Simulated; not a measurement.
All-electron atom: Pa3+ in [Rn] 5f1 6d1 (not the ground configuration). Calculated with a radial shooting solver on a logarithmic mesh with Libxc functionals: Dirac Kohn-Sham, SOGGA, spin-unpolarised, spherical densities, finite nucleus; open shells are shared between the two j in proportion to 2j + 1; Fermi nuclear charge, rms radius 5.6995 fm.

Normalised radial functions P(r) = r R(r) (large component), r in bohr:

r	5f5/2	5f7/2	6d5/2
0.003141	0.0000	0.0000	0.0001
0.005076	0.0000	0.0000	0.0005
0.008138	0.0001	0.0000	0.0017
0.01305	0.0003	0.0002	0.0059
0.02108	0.0017	0.0014	0.0189
0.0338	0.0079	0.0070	0.0518
0.05419	0.0328	0.0299	0.1123
0.08688	0.1112	0.1043	0.1595
0.1404	0.2811	0.2695	0.0620
0.2251	0.4323	0.4242	-0.1784
0.3609	0.2435	0.2530	-0.1375
0.5832	-0.3834	-0.3575	0.2800
0.935	-0.8654	-0.8476	0.2095
1.499	-0.7703	-0.7746	-0.4454
2.403	-0.3747	-0.3886	-0.7115
3.884	-0.0850	-0.0921	-0.3476
6.226	-0.0062	-0.0071	-0.0496
9.982	-0.0001	-0.0001	-0.0011

5f5/2: eigenvalue -27.842 eV, 1 radial node at r = 0.446 bohr, <r> = 1.41 bohr, 90 % of the charge inside 2.23 bohr. 5f7/2: eigenvalue -27.018 eV, 1 radial node at r = 0.452 bohr, <r> = 1.44 bohr, 90 % of the charge inside 2.28 bohr. 6d5/2: eigenvalue -22.807 eV, 3 radial nodes at r = 0.160, 0.427, 1.10 bohr, <r> = 2.55 bohr, 90 % of the charge inside 3.73 bohr.

Run time: the run behind this took 0.25 s of wall time on one thread (processor not recorded).
